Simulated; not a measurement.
Reactions of `[OH][Y]([OH])[Cl]`.

Calculated with an electronic-structure code (gas phase, PBE0-D4/def2-TZVP geometries, no zero-point term in ΔE). CCSD(T)/CBS adds triple-zeta CCSD(T) − MP2 to the extrapolated MP2 energy (def2 sets, frozen cores). This one scheme is used for every species. Functionals use def2-TZVPP. Elements past krypton have def2 core potentials. For Ge, Y outer-core shells are correlated without core-valence functions, which leaves a few kJ/mol of doubt a bond. Scalar relativity is left out up to krypton. Each species was taken in one conformer, which may not be the lowest.

| reaction | ωB97X-V (eV) | CCSD(T)/CBS(def2) (eV) |
| --- | --- | --- |
| `[OH][Y]([OH])[Cl]` + `CO[SiH3]` → `C[O][Y]([OH])[OH]` + `[SiH3]Cl` | 0.61 | 0.60 |
| `[OH][Y]([OH])[Cl]` + `N=CCl` → `[OH][Y]([Cl])[Cl]` + `N=CO` | -1.00 | -0.94 |
| `[OH][Y]([OH])[Cl]` + `C[SiH2]C(F)Cl` → `[OH][Y]([Cl])[Cl]` + `C[SiH2]C(O)F` | -0.61 | -0.55 |
| `[OH][Y]([OH])[Cl]` + `[F][GeH2][Cl]` → `[OH][Y]([OH])[F]` + `[Cl][GeH2][Cl]` | -0.02 | -0.03 |
| `[OH][Y]([OH])[Cl]` + `N[SiH](O)F` → `[OH][Y]([F])[Cl]` + `N[SiH](O)O` | -0.08 | -0.04 |

Largest T1 diagnostic: 0.014, for `[OH][Y]([OH])[F]`.

Wall-clock times of runs on species here (5 to 12 atoms): PBE0-D4/def2-TZVPP single point (15 runs), 0.85 to 3 s each; PBE0-D4/def2-TZVP vibrational analysis (13 runs), 13 s to 2.4 min each. They ran on 2 to 4 threads of various AMD EPYC and Arm Neoverse processors (where recorded). Some hosts were shared with other jobs. The program was a development build.
